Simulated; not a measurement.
Fm I, 100 electrons, occupied as [Rn] 5f12.5 7s1.5 (fractional occupations, a model configuration). All-electron calculation, Dirac Kohn-Sham, Wu-Cohen GGA, spin-unpolarised, spherical densities, finite nucleus; open shells fill j = l - 1/2 first; Fermi nuclear charge, rms radius 5.89 fm (estimated from 0.836 A^(1/3) + 0.57 fm). Program: a radial shooting solver on a logarithmic mesh with Libxc functionals.

Normalised radial functions P(r) = r R(r) (large component), r in bohr:

r            6s1/2    6p1/2
0.0005919   0.0650   0.0114
0.0008282   0.0796   0.0151
0.001159    0.0961   0.0201
0.001622    0.1136   0.0270
0.002269    0.1305   0.0365
0.003176    0.1435   0.0497
0.004444    0.1472   0.0681
0.006219    0.1338   0.0930
0.008772    0.0927   0.1253
0.01227     0.0190   0.1602
0.01718    -0.0829   0.1877
0.02404    -0.1820   0.1855
0.03363    -0.2135   0.1216
0.04707    -0.1049  -0.0221
0.06586     0.1328  -0.1983
0.09216     0.3018  -0.2561
0.129       0.1245  -0.0448
0.1805     -0.3052   0.2973
0.2525     -0.3434   0.2880
0.3534      0.2647  -0.2263
0.4945      0.5807  -0.5256
0.692      -0.1228   0.0101
0.9683     -0.9611   0.7910
1.355      -0.9806   0.9742
1.911      -0.4838   0.6089
2.675      -0.1290   0.2257
3.743      -0.0169   0.0474
5.237      -0.0009   0.0049
7.329      0.0000   0.0002
10.26      0.0000   0.0000
14.35      0.0000   0.0000
20.08      0.0000   0.0000

6s1/2: eigenvalue -57.174 eV, 5 radial nodes at r = 0.0131, 0.0553, 0.143, 0.312, 0.664 bohr, <r> = 1.26 bohr, 90 % of the charge inside 1.80 bohr. 6p1/2: eigenvalue -34.266 eV, 4 radial nodes at r = 0.0451, 0.135, 0.311, 0.689 bohr, <r> = 1.41 bohr, 90 % of the charge inside 2.05 bohr.

Empty levels of this run are not shown, since the potential may be unsettled where no density lies.

Timing: the run behind this took 0.41 s on one thread (processor not recorded).
